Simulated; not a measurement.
Values are calculated unless marked as measured or tabulated.
Sg2+, configuration [Rn] 5f14 6d3.25 7s0.75 (fractional occupations, a model configuration). Level of theory: Dirac Kohn-Sham, PBEsol, spin-unpolarised, spherical densities, point nucleus; open shells are shared between the two j in proportion to 2j + 1 (a radial shooting solver on a logarithmic mesh with Libxc functionals).

Normalised radial functions P(r) = r R(r) (large component), r in bohr:

r,6p3/2
0.00103,0.0024
0.001408,0.0041
0.001923,0.0071
0.002627,0.0122
0.003561,0.0202
0.004865,0.0334
0.006646,0.0538
0.009079,0.0831
0.0124,0.1215
0.01681,0.1624
0.02297,0.1926
0.03137,0.1820
0.04286,0.0968
0.05856,-0.0678
0.08,-0.2330
0.1084,-0.2355
0.1481,0.0229
0.2023,0.3317
0.2764,0.2459
0.3777,-0.2659
0.5159,-0.5188
0.6992,-0.0395
0.9553,0.7133
1.305,0.9938
1.783,0.7251
2.436,0.3213
3.327,0.0829
4.51,0.0115
6.161,0.0006
8.417,0.0000

6p3/2: eigenvalue -52.488 eV, 4 radial nodes at r = 0.0521, 0.145, 0.325, 0.710 bohr, <r> = 1.44 bohr, 90 % of the charge inside 2.07 bohr.

Cost: the run behind this took 0.32 s (wall time) on one thread (processor not recorded).
